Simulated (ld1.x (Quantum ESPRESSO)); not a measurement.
# Scattering properties, ultrasoft potential for hydrogen (H)

```
Element                 : hydrogen (H)
Generator               : ld1.x (Quantum ESPRESSO) 7.5
Type                    : ultrasoft
Functional              : PBEsol
Relativity              : non-relativistic
Frozen core             : none
Valence charge          : 1
Reference configuration : 1s1
Partial waves           : 1s (bound): rcut 0.80, rcutus 1.05 bohr; 1s channel at 2.65 Ry: rcut 0.80, rcutus 1.05 bohr; 2p channel at 0.1 Ry: rcut 0.90, rcutus 1.00 bohr
Local potential         : all-electron potential smoothed inside 0.95 bohr (lloc = -1)
Core correction         : none
Augmentation charge     : built from norm-conserving waves at rcut, not smoothed further
```

The phase is arctan(r·u′/u) with u = r·R(r), unwrapped; energies in Ry, scanned from -2 to 5 Ry. A pole is an energy at which the radial function vanishes at the test radius. The pseudo phase is shifted by a multiple of π to meet the all-electron one at the reference energy, and phase errors are pseudo minus all-electron; the curves can meet again beyond the range given. Levels narrower than the energy grid can be missing from the lists of poles.

```
channel  radius (bohr)  reference energy (Ry)  poles, all-electron  poles, pseudo  unbroken range about the reference energy with phases within 0.05 rad  phase error 1 Ry above the reference energy (rad)
      s           1.16                  -0.47                 3.59           3.59                                                        the whole range                                             +0.000
      p           1.16                   0.10                 none           none                                                        the whole range                                             +0.000
```

Phases in the p channel:

```json
{"E (Ry)": "-2.00", "all-electron": "1.131", "pseudo": "1.131"}
{"E (Ry)": "-1.52", "all-electron": "1.106", "pseudo": "1.106"}
{"E (Ry)": "-1.04", "all-electron": "1.077", "pseudo": "1.077"}
{"E (Ry)": "-0.56", "all-electron": "1.044", "pseudo": "1.044"}
{"E (Ry)": "-0.08", "all-electron": "1.004", "pseudo": "1.004"}
{"E (Ry)": "0.40", "all-electron": "0.957", "pseudo": "0.957"}
{"E (Ry)": "0.88", "all-electron": "0.899", "pseudo": "0.899"}
{"E (Ry)": "1.36", "all-electron": "0.828", "pseudo": "0.828"}
{"E (Ry)": "1.84", "all-electron": "0.739", "pseudo": "0.739"}
{"E (Ry)": "2.32", "all-electron": "0.625", "pseudo": "0.625"}
{"E (Ry)": "2.80", "all-electron": "0.478", "pseudo": "0.479"}
{"E (Ry)": "3.28", "all-electron": "0.293", "pseudo": "0.295"}
{"E (Ry)": "3.76", "all-electron": "0.069", "pseudo": "0.072"}
{"E (Ry)": "4.24", "all-electron": "-0.180", "pseudo": "-0.177"}
{"E (Ry)": "4.72", "all-electron": "-0.428", "pseudo": "-0.423"}
```

Run time: the calculation behind this took 0.31 s of wall time on one thread (processor not recorded).
